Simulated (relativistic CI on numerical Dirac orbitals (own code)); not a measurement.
# Sensitivity of the levels of Rf XC to α and to the nuclear radius

Calculated at this level of theory: Dirac-Coulomb-Breit CI, separate exchange-only KLI orbitals for each configuration, derivatives by finite differences, unscaled Slater integrals, QED left out (own radial code, finite nucleus).

CI space (outside the closed core [Ne]): 3s²3p³, 3s²3p²3d, 3s3p⁴, 3s²3p3d², 3p⁵, 3s3p³3d, 3p³3d², 3s3p²3d². Levels of other configurations are missing.

With x = (α/α₀)² − 1 an excitation energy changes as ω = ω₀ + qx; K = 2q/ω₀ is the relative enhancement. Terms are leading LS components, so labels can repeat. The field-shift factor is F = δν/δ⟨r²⟩ for the transition from the lowest level.

Lowest level 3s²3p³ ²P°3/2.

| Level | ω₀ (cm⁻¹) | q (cm⁻¹) | K | F (GHz/fm²) |
| --- | --- | --- | --- | --- |
| 3s²3p²3d ²D3/2 | 2926436 | 324400 | 0.222 | 406 |
| 3s²3p²3d ²D5/2 | 6231967 | 3.631e+06 | 1.17 | 862 |
| 3s²3p³ ⁴S°3/2 | 15729874 | 2.532e+07 | 3.22 | -27000 |
| 3s²3p³ ²D°5/2 | 15857637 | 2.528e+07 | 3.19 | -27100 |
| 3s²3p³ ²P°1/2 | 16060647 | 2.532e+07 | 3.15 | -27000 |
| 3s3p⁴ ⁴P5/2 | 18346318 | 2.619e+07 | 2.86 | -144000 |
| 3s²3p²3d ⁴F3/2 | 18531349 | 2.575e+07 | 2.78 | -57300 |
| 3s²3p²3d ⁴F5/2 | 18592875 | 2.56e+07 | 2.75 | -32800 |
| 3s²3p²3d ⁴D1/2 | 18623486 | 2.566e+07 | 2.76 | -39700 |
| 3s²3p²3d ²D3/2 | 18716329 | 2.579e+07 | 2.76 | -68200 |
| 3s3p⁴ ²S1/2 | 18718468 | 2.604e+07 | 2.78 | -108000 |
| 3s²3p²3d ²G7/2 | 18727470 | 2.553e+07 | 2.73 | -26400 |
| 3s²3p²3d ²D5/2 | 19170509 | 2.576e+07 | 2.69 | -34500 |
| 3s²3p²3d ²P1/2 | 19386011 | 2.595e+07 | 2.68 | -63400 |
| 3s3p⁴ ²P3/2 | 19476645 | 2.607e+07 | 2.68 | -86100 |
| 3s3p³3d ⁴D°5/2 | 21229323 | 2.655e+07 | 2.5 | -152000 |
| 3s3p³3d ⁴D°3/2 | 21249295 | 2.654e+07 | 2.5 | -153000 |
| 3s3p³3d ⁴P°1/2 | 21295277 | 2.659e+07 | 2.5 | -157000 |
| 3s3p³3d ²F°7/2 | 21379140 | 2.658e+07 | 2.49 | -158000 |
| 3s²3p3d² ⁴G°5/2 | 21501576 | 2.604e+07 | 2.42 | -61400 |
| 3s3p³3d ²D°3/2 | 21538435 | 2.644e+07 | 2.45 | -127000 |
| 3s3p³3d ⁴D°1/2 | 21704185 | 2.64e+07 | 2.43 | -121000 |
| 3s²3p²3d ⁴D7/2 | 21718044 | 2.889e+07 | 2.66 | -26000 |

At this charge energies of transitions that change n are usually good to better than 1 %, and those within a shell (Δn = 0) to a few per cent.
